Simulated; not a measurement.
Input:

```yaml
accuracy: low
crystal:
  lattice:
    - [5.048742, 0.0, 0.0]
    - [2.524371, 4.372339, 0.0]
    - [0.0, 0.0, 15.676426]
  atoms:
    - { symbol: H, position: [0.1666667, 0.1666667, 0.0637901] }
    - { symbol: H, position: [0.6666667, 0.1666667, 0.0637901] }
    - { symbol: H, position: [0.1666667, 0.6666667, 0.0637901] }
    - { symbol: H, position: [0.6666667, 0.6666667, 0.0637901] }
    - { symbol: C, position: [0.1666667, 0.1666667, 0.1339591] }
    - { symbol: C, position: [0.6666667, 0.1666667, 0.1339591] }
    - { symbol: C, position: [0.1666667, 0.6666667, 0.1339591] }
    - { symbol: C, position: [0.6666667, 0.6666667, 0.1339591] }
    - { symbol: C, position: [-0.1666667, 0.3333333, 0.1668292] }
    - { symbol: C, position: [0.3333333, 0.3333333, 0.1668292] }
    - { symbol: C, position: [-0.1666667, 0.8333333, 0.1668292] }
    - { symbol: C, position: [0.3333333, 0.8333333, 0.1668292] }
    - { symbol: C, position: [-0.1666667, 0.3333333, 0.2654394] }
    - { symbol: C, position: [0.3333333, 0.3333333, 0.2654394] }
    - { symbol: C, position: [-0.1666667, 0.8333333, 0.2654394] }
    - { symbol: C, position: [0.3333333, 0.8333333, 0.2654394] }
    - { symbol: C, position: [0.0, 0.0, 0.2983094] }
    - { symbol: C, position: [0.5, 0.0, 0.2983094] }
    - { symbol: C, position: [0.0, 0.5, 0.2983094] }
    - { symbol: C, position: [0.5, 0.5, 0.2983094] }
    - { symbol: O, position: [0.9072906, 0.1822845, 0.3761333] }
    - { symbol: H, position: [1.102854, 0.0080584, 0.3888913] }
    - { symbol: H, position: [0.930009, 0.3556966, 0.3888913] }
basis:
  ecutwfc: 420.0
kpoints:
  mp_grid: { grid: [3, 3, 1] }
hamiltonian:
  xc: pbesol
  pseudopotentials: { kind: paw, paw: { folder: soft_1 } }
scf:
  occupations: { method: fermi_dirac, width: 0.05 }
  lower_state_search: "off"
relax:
  f_tol: 0.08
  max_steps: 25
  adjacent_minimum: "off"
  constraints: [{ sites: [0, 1, 2, 3, 4, 5, 6, 7, 8, 9, 10, 11] }]
```

Run as:

```bash
$ dft run input.yaml --threads 1 --pin off --max-ram 3072MiB --backend cpu --events-out ev --progress --plain --runs-dir out
```

Hardware: 1 thread of Arm Neoverse V1, with other jobs on the host.

Q: Roughly how long does this run take, and how much memory?

A: 2.2 min, with a peak of 0.48 GiB, for 16 ionic steps.
